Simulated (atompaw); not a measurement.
Building the PAW (atompaw) potential for iron (Fe) (PBE, scalar-relativistic).

- Element: Fe
- Generator: atompaw 4.2.0.5
- Type: PAW
- Functional: PBE
- Relativity: scalar-relativistic
- Frozen core: [Ne]
- Valence charge: 16
- Reference configuration: 3s2 3p6 3d6 4s1.75 4p0.25
- Partial waves: 3s (bound): rc 1.25 bohr; 4s (bound): rc 1.90 bohr; 3p (bound): rc 1.00 bohr; 4p (bound): rc 1.90 bohr; 3d (bound): rc 1.90 bohr; 3d channel at 0.45 Ry: rc 1.90 bohr
- Local potential: bessel scheme, radius 1.45 bohr
- Core correction: smooth core density matched at 1.65 bohr
- Augmentation charge: sinc compensation charge, radius 1.85 bohr; PAW radius 1.90 bohr; waves and projectors: custom rrkj gramschmidtortho

**Question.** Estimate the cutoffs (Ry, on a coarse ladder) from which the occupation-weighted sum of valence levels, in a spherical-Bessel basis at the reference potential, stays within 10 and 1 mRy of its value at 400 Ry.

**Answer.** 80 Ry and 160 Ry.

**Question.** What does a ghost test show?

**Answer.** No extra level below or beside the all-electron valence levels (s, p, d, f tested).

**Question.** Is the overlap operator S = 1 + Σ q|β⟩⟨β| positive definite (Bessel basis up to 400 Ry)?

**Answer.** Yes: its lowest eigenvalue is 0.25 (d channel).

**Question.** Which valence shell sets the plane-wave cutoff?

**Answer.** 3p: its level needs 90 Ry to come within 1 mRy, against 40 Ry for 3s.

Timing: the atompaw run behind this took 5 s (wall time) on one thread (processor not recorded).
